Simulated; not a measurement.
**Reading a saddle point**

A first-order saddle point of C$_{3}$H$_{13}$ClFNSi, closed shell, PBE0-D4/def2-TZVP, with one imaginary mode of 148i cm⁻¹:

```
20
angstrom
Si -0.5759 0.1550 0.1108
Cl 1.4569 1.5121 -0.0021
C -1.7490 -0.1939 -1.3213
C -1.3236 1.8003 0.7100
C -0.7064 -0.8888 1.6665
H 2.0260 -1.1279 -0.8115
F 0.5685 -1.0295 -0.6207
H 2.8225 0.2265 -0.5409
N 3.0347 -0.7733 -0.8438
H -1.7827 -1.2510 -1.5889
H -1.4098 0.3589 -2.2040
H -2.7579 0.1567 -1.0921
H -2.3739 1.6110 0.9645
H -0.8190 2.1932 1.5948
H -1.2978 2.5725 -0.0626
H -0.6820 -1.9592 1.4561
H -1.6229 -0.6505 2.2116
H 0.1316 -0.6545 2.3309
H 3.6342 -1.2488 -0.1800
H 3.4265 -0.8087 -1.7774
```

Program: an electronic-structure code. Basis: def2-TZVPP and def2-QZVPP. Cores are frozen in the correlated methods. Extrapolation: Hartree–Fock as exp(−7.88 √X), correlation as X^−2.97.

Question: Which contacts change along the imaginary mode, and what lies on either side? (A judgement: the text doesn't fix the answer.)

Answer: Computed: The step is C₃H₉ClSi (C[Si](C)(C)Cl) + NH₃ + HF → C₃H₉FSi (C[Si](C)(C)F) + HCl + NH₃, with the molecules in contact on both sides. Shortening one way: Si1–F7, Cl2–H8, H6–N9; lengthening the same way: Si1–Cl2, H6–F7, H8–N9.
```tsv
pair	one side (Å)	saddle (Å)	other side (Å)
Si1–F7	3.87	1.80	1.64
Cl2–H8	2.49	1.95	1.49
H6–N9	1.58	1.07	1.02
Si1–Cl2	2.11	2.45	4.22
H6–F7	0.98	1.47	1.92
H8–N9	1.02	1.07	1.36
```

Question: Which side is lower, and how far does the saddle lie above each? (Judge from chemistry; the value comes from the calculation.)

Answer: Computed: The side with Si1–F7, Cl2–H8, H6–N9 short is lower by 4.04 kcal/mol; the saddle lies 26.25 kcal/mol above it and 22.21 kcal/mol above the other (CCSD(T) at an estimated basis limit (MP2 extrapolated from triple and quadruple zeta, plus CCSD(T) − MP2 in triple zeta); electronic energies).

The T1 diagnostic stays at or below 0.010.

For scale, one of the runs: CCSD(T)/def2-TZVPP, 421 basis functions, launched by `dft run in.yaml --threads 4 --pin off --events-out ev --progress --plain --max-ram 66560MiB --backend cuda --devices 0, --max-vram 37GiB`. Time: 39 s of wall clock on 4 CPU threads of an AMD EPYC 7R13 and a share of one NVIDIA H100; the host was shared. Peak host memory: 1 GiB.
